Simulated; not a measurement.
Reactions of `[CH3][Cd][F]`.

Calculated with an electronic-structure code (gas phase, PBE0-D4/def2-TZVP geometries, no zero-point term in ΔE). CBS: MP2 limit from def2 TZ/QZ plus the TZ coupled-cluster correction, frozen cores. This one scheme is used for every species. Functionals use def2-TZVPP. Elements past krypton have def2 core potentials. For Br, Cd, In outer-core shells are correlated without core-valence functions, which leaves a few kJ/mol of doubt a bond. Scalar relativity is left out up to krypton. Each species was taken in one conformer, which may not be the lowest.

```tsv
reaction	CCSD(T)/CBS(def2) (kJ/mol)
`[CH3][Cd][F]` + `CC(=O)C(C)C` → `[CH3][Cd][CH](C)C` + `CC(=O)F`	87
`[CH3][Cd][F]` + HBr → `[F][Cd][Br]` + CH₄	-148
`[CH3][Cd][F]` + `N[SiH](N)Cl` → `[F][Cd][Cl]` + `C[SiH](N)N`	-1
`[CH3][Cd][F]` + `BB(O)S` → `[F][Cd][SH]` + `BB(C)O`	?
`[CH3][Cd][F]` + `C[S][In]([F])[F]` → `C[S][Cd][F]` + `[CH3][In]([F])[F]`	-4
`[CH3][Cd][F]` + `N[C@H]1O[Si@@H]1[SiH3]` → `[CH3][Cd][NH2]` + `F[C@H]1O[Si@H]1[SiH3]`	?
`[CH3][Cd][F]` + H₂O → `[OH][Cd][F]` + CH₄	-5
```

Question: Fill in the missing values. (Best estimate.)

Answer: the program gave: `[CH3][Cd][F]` + `BB(O)S` → `[F][Cd][SH]` + `BB(C)O`: -24.4 kJ/mol; `[CH3][Cd][F]` + `N[C@H]1O[Si@@H]1[SiH3]` → `[CH3][Cd][NH2]` + `F[C@H]1O[Si@H]1[SiH3]`: +85.0 kJ/mol.

Largest T1 diagnostic: 0.017, for `[OH][Cd][F]`.

Wall-clock times of runs on species here: PBE0-D4/def2-TZVP vibrational analysis (19 runs), 0.8 s to 3.1 min each. They ran on 2 to 4 threads of various AMD EPYC, Arm Neoverse and Intel Xeon processors (where recorded), plus one NVIDIA H100 GPU for one of the runs. Some shared hosts and GPUs; development build.
